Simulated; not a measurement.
C3H6BCl (`C=CB(C)Cl`). Total charge 0; spin multiplicity 1.

Cartesian coordinates in Å:
```
C 1.2048 1.5043 -0.8970
C 0.6875 0.7108 0.0425
B -0.3718 -0.3851 -0.2196
C -0.9676 -1.2837 0.9040
Cl -0.9817 -0.6059 -1.8683
H 0.8933 1.4187 -1.9337
H 1.9512 2.2603 -0.6721
H 1.0401 0.8401 1.0652
H -0.3216 -1.3508 1.7822
H -1.9078 -0.8219 1.2366
H -1.2265 -2.2867 0.5603
```

(1) List the harmonic frequencies (cm⁻¹, unscaled) at PBE0-D4/def2-TZVP. (An estimate is asked.)

(2) Is this a minimum?

(3) Give the ideal-gas thermochemistry at 298.15 K and 1 bar (rigid rotor, harmonic oscillator; point group C1, symmetry number 1).

(4) And at 400, 500, 600, 800 and 1000 K?

(5) Rotational constants (cm⁻¹)?

## Answers

(1) The program gave: 41, 83, 207, 292, 359, 459, 563, 587, 824, 858, 988, 1034, 1050, 1117, 1164, 1318, 1332, 1436, 1448, 1458, 1679, 3029, 3101, 3134, 3144, 3146, 3230.

(2) Yes, all 27 modes are real.

(3) Zero-point energy 221.8 kJ/mol; H(298) − E = 241.9 kJ/mol; entropy 344.8 J/(mol·K), of which translation 164.7, rotation 112.0, vibration 68.1; G(298) − E = 139.1 kJ/mol. Modes under 100 cm⁻¹ are hindered rotations or soft bends, so the harmonic entropy is rough.

(4) 
| T (K) | H − E (kJ/mol) | S (J/mol/K) | G − E (kJ/mol) |
| --- | --- | --- | --- |
| 400 | 253.1 | 377.0 | 102.3 |
| 500 | 266.1 | 406.0 | 63.1 |
| 600 | 280.8 | 432.7 | 21.2 |
| 800 | 314.0 | 480.3 | -70.2 |
| 1000 | 351.1 | 521.7 | -170.5 |

(5) 0.1552, 0.1113, 0.06559.

Wall times of runs on this molecule (11 atoms): PBE0-D4/def2-TZVP relaxation, 82 s; PBE0-D4/def2-TZVP vibrational analysis, 2 min. They ran on 4 threads of Arm Neoverse V2. The hosts were shared, so the times are rough. The program was a development build.
